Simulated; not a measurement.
Q: Name a neutral molecule of B, C, Cl, Si and H with HOMO–LUMO gap (B3LYP/def2-TZVPP) between 6.25 and 6.55 eV and LUMO energy (ωB97M-V/def2-TZVPP) between 0.75 and 1.05 eV (PBE0-D4/def2-TZVP geometry).

A: `CB([SiH3])CCl` (6.35 eV, 0.81 eV); `B[SiH2]CCl` (6.41 eV, 0.90 eV); `[SiH3]C1=C(Cl)B1` (6.38 eV, 0.97 eV); `C[SiH2]BCCl` (6.44 eV, 0.99 eV). Other molecules can fit too; these were computed, each in one conformer that needn't be the lowest.

B3LYP here is the variant with VWN-RPA as its local correlation; programs differ in this.

Wall-clock times of runs on species here: PBE0-D4/def2-TZVP vibrational analysis (2 runs), 2.9 to 7.6 min each. They ran on 2 threads of Arm Neoverse V2 or Intel Xeon at 2.5 GHz. Shared hosts; development build.
